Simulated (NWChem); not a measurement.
|  | SMILES | formula | geometry optimised at |
|---|---|---|---|
| A | C#C/C=C/C#N | C5H3N | PBE-D3(BJ)/def2-SVP |
| B | C=C(Cl)CC | C4H7Cl | B3LYP/6-31G* (spherical d) |
| C | O=C=[N][AlH2] | CH2AlNO | PBE-D3(BJ)/def2-SVP |
| D | F[Si](F)(F)I | SiIF3 | PBE0/def2-SVP |

Task: Rank by dipole moment, lowest first, as NWChem gives it at PW91/def2-SVP; def2 core potentials past Kr. Flexible species stand in one conformer each, which need not be the lowest.

Result: D (1.14 D), B (1.47 D), C (1.77 D), A (3.93 D)
